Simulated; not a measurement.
Reaction (formal exchange of groups at the Si–N bond): `N[SiH2]C(O)(F)F` + CH₄ → `C[SiH2]C(O)(F)F` + NH₃

Isolated molecules relaxed with PBE0-D4/def2-TZVP; ΔE leaves out vibrations. CCSD(T)/CBS is the MP2 limit (def2-TZVPP, def2-QZVPP) plus CCSD(T) − MP2 in def2-TZVPP, frozen cores. This one scheme is used for every species. DFT in def2-TZVPP. B3LYP here is the variant with VWN-RPA as its local correlation; programs differ in this. One conformer a species, not always the lowest.

```csv
level,ΔE (kcal/mol)
r2SCAN-D4,13.2
B3LYP-D4,13.9
B3LYP,14.2
MP2/def2-QZVPP,13.6
```

**Question.** What does CCSD(T)/CBS give? (Best estimate.)

**Answer.** The program gave: +13.1 kcal/mol. The listed levels differ from it by 0.1, 0.8, 1.1, 0.5 kcal/mol.

Largest T1 diagnostic among the species: 0.012.

In def2-TZVPP, CCSD(T) changes the Hartree–Fock value by −2.8 kcal/mol (the triples alone add −0.3 kcal/mol) and MP2 changes it by −2.3 kcal/mol.

CCSD(T)/CBS has its own doubt, a few kJ/mol and more with outer-core shells, so smaller differences from it don't rank the levels.

Wall-clock times of runs on species here: CCSD(T)/def2-TZVPP single point (4 runs), 0.55 s to 5.4 min each. They ran on 2 to 4 threads of various AMD EPYC, Arm Neoverse and Intel Xeon processors (where recorded). Some shared hosts; development build.
